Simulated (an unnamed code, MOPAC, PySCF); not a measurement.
Donor–acceptor adduct: BFH2 (SMILES BF) (first 4 atoms) with H2O (SMILES O); geometry from B3LYP-D3(BJ)/def2-TZVP.
(charge 0, multiplicity 1):
```json
[
 {"atom": "B", "x (Å)": "-0.3208", "y (Å)": "0.5431", "z (Å)": "1.3224"},
 {"atom": "F", "x (Å)": "-0.5859", "y (Å)": "-0.6921", "z (Å)": "0.7760"},
 {"atom": "H", "x (Å)": "0.7139", "y (Å)": "1.0478", "z (Å)": "0.9814"},
 {"atom": "H", "x (Å)": "-1.2811", "y (Å)": "1.2327", "z (Å)": "1.5314"},
 {"atom": "O", "x (Å)": "0.1006", "y (Å)": "0.1106", "z (Å)": "2.9965"},
 {"atom": "H", "x (Å)": "0.8454", "y (Å)": "-0.5068", "z (Å)": "2.9704"},
 {"atom": "H", "x (Å)": "-0.6474", "y (Å)": "-0.3673", "z (Å)": "3.3822"}
]
```

Monomers are frozen at their geometry in the pair; levels with a basis set take the counterpoise correction. Rows marked so take none.

Rows in 6-31G* carry no dispersion term and start afresh at each structure (6-31G* with six Cartesian d functions). The state that AM1 reach isn't checked.

The values were computed with the unnamed code; MOPAC for AM1 (differences of heats of formation); PySCF for 6-31G* rows, the dispersion terms.

```csv
level,interaction energy (kcal/mol)
AM1,-25.37
PBE-D3(BJ)/def2-TZVPPD,-17.87
BLYP-D4/def2-TZVPPD,-14.35
revPBE/def2-TZVPPD,-12.72
r2SCAN/def2-TZVPPD,-19.23
B3LYP/6-31G*,-15.85
B3LYP/6-31G* (no counterpoise),?
PBE0-D4/def2-TZVPPD,-19.09
M06-2X/6-31G* (no counterpoise),?
```

### Question
Some entries are withheld; supply them.

### Answer

- B3LYP/6-31G* (no counterpoise), interaction energy (kcal/mol): -20.35
- M06-2X/6-31G* (no counterpoise), interaction energy (kcal/mol): -23.70
